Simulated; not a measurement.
The numbers below are computed, except where a source is named.
Sm II, configuration [Xe] 4f6 6s1. Code: a radial shooting solver on a logarithmic mesh with Libxc functionals. Model: scalar-relativistic Kohn-Sham, PBE, spin-unpolarised, spherical densities, point nucleus.

Normalised radial functions P(r) = r R(r), r in bohr:

r	4s
0.0011	0.1054
0.001749	0.1524
0.00276	0.2132
0.004389	0.2865
0.006925	0.3544
0.01093	0.3793
0.01738	0.2889
0.02742	0.0122
0.04361	-0.4118
0.0688	-0.6015
0.1094	-0.0305
0.1726	0.8480
0.2724	0.3403
0.4332	-1.2895
0.6835	-1.2978
1.087	-0.3325
1.715	-0.0209
2.728	-0.0002
4.303	0.0000
6.79	0.0000
10.8	0.0000

4s: eigenvalue -338.16 eV, 3 radial nodes at r = 0.0278, 0.111, 0.300 bohr, <r> = 0.579 bohr, 90 % of the charge inside 0.832 bohr.

Timing: the calculation behind this needed 0.16 s (wall time) on one thread (processor not recorded).
